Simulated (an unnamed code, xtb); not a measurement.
## C4H8GeNP: which of two isomers lies lower

Structure I is `C=[C](C)[Ge@H]([PH2])[C]#N`, a singlet and structure II is `[NH2][Ge]1([PH2])[CH]=CC=[CH]1`, a singlet. Both are isolated molecules in the gas phase, relaxed with r2SCAN-D4/def2-SVP; the shapes shown needn't be the lowest conformers.

I (Å):

```xyz
15

C    -0.7016   -1.8422   -1.2038
C    -0.2324   -0.5856   -1.2433
C     0.1907    0.1100   -2.5047
C    -1.2245    1.9791    0.2256
Ge   -0.0837    0.4265    0.4142
N    -1.9230    2.9035    0.0980
P    -0.9082   -0.7652    2.2303
H    -1.0232   -2.3225   -0.2727
H    -0.7934   -2.4412   -2.1194
H     1.2451    0.4320   -2.4534
H    -0.4068    1.0231   -2.6708
H     0.0725   -0.5441   -3.3831
H     1.3273    1.0083    0.6059
H     0.3445   -1.4258    2.4384
H    -0.5861    0.2893    3.1398
```

II (Å):

```xyz
15

C     1.2960   -0.1784   -0.1030
C     1.0579   -0.4861    1.1921
C    -0.3514   -0.6488    1.6253
C    -1.3251   -0.4822    0.7017
Ge   -0.4336    0.0027   -0.9755
N    -0.5774   -1.0642   -2.4730
P    -0.9494    2.1988   -1.5446
H    -1.4997   -1.0257   -2.9059
H    -0.3663   -2.0437   -2.2782
H    -0.3960    2.0581   -2.8566
H    -2.2626    1.8416   -1.9909
H     2.3014   -0.0334   -0.5057
H     1.8580   -0.6177    1.9319
H    -0.5569   -0.8930    2.6758
H    -2.3883   -0.5701    0.9407
```

Runs give these differences E(II) − E(I): GFN2-xTB −0.438 eV; HF/STO-3G +0.560 eV (at GFN2-xTB geometries); r2SCAN-D4/def2-SVP//GFN2-xTB −0.316 eV.

Q: Which of the two would you expect CCSD(T)/def2-SVP + ΔMP2/def2-TZVPP electronic energies to favour?

A: Not settled: CCSD(T)/def2-SVP + ΔMP2/def2-TZVPP gives E(II) − E(I) = −0.163 eV, but this leans on the basis-set step: CCSD(T) alone gives +0.099 eV.

How the difference moves with the method:

```
                             level            geometry  E(II) − E(I) (eV)  departure from the last row (eV)  job, with rough time for the two
                          GFN2-xTB            GFN2-xTB              −0.438                            −0.275                      optimisation
                         HF/STO-3G            GFN2-xTB              +0.560                            +0.723               single point, 1.7 s
      r2SCAN-D4/def2-SVP//GFN2-xTB            GFN2-xTB              −0.316                            −0.153               single point, 7.2 s
                r2SCAN-D4/def2-SVP  r2SCAN-D4/def2-SVP              −0.329                            −0.166             optimisation, 2.5 min
                       HF/def2-SVP  r2SCAN-D4/def2-SVP              +0.144                            +0.307           part of the CCSD(T) run
                      MP2/def2-SVP  r2SCAN-D4/def2-SVP              +0.084                            +0.247           part of the CCSD(T) run
                  CCSD(T)/def2-SVP  r2SCAN-D4/def2-SVP              +0.099                            +0.262                      single point
CCSD(T)/def2-SVP + ΔMP2/def2-TZVPP  r2SCAN-D4/def2-SVP              −0.163                                               single point, 3.5 min
```

As drawn, II has 1 Ge–N, 1 C=C, 2 N–H in place of 1 C≡N, 1 C–H, 1 Ge–H. Structure I has no ring, II a 5-membered ring.

HF/STO-3G, HF/def2-SVP, MP2/def2-SVP, CCSD(T)/def2-SVP put the two in the other order. The largest departure from CCSD(T)/def2-SVP + ΔMP2/def2-TZVPP is that of HF/STO-3G, 0.723 eV. The last row adds to CCSD(T) the change of the MP2 difference between the two basis sets, here −0.262 eV, a large step that makes the value less sure.

With thermal terms from frequencies at re-optimised GFN2-xTB minima (ideal gas, soft modes damped towards free rotors, one conformer each, 298.15 K, 1 atm): the zero-point term adds +0.104 eV; ΔH is −0.089 and ΔG −0.013 eV.

The correlated steps freeze 19 core orbitals; the filled d shell of Ge is correlated, in a basis made for valence electrons. Mirror images aren't counted in ΔG. Programs: unnamed code, xtb 6.7.1; the last row on 2 threads of Intel(R) Xeon(R) Processor @ 2.70GHz on a shared host.
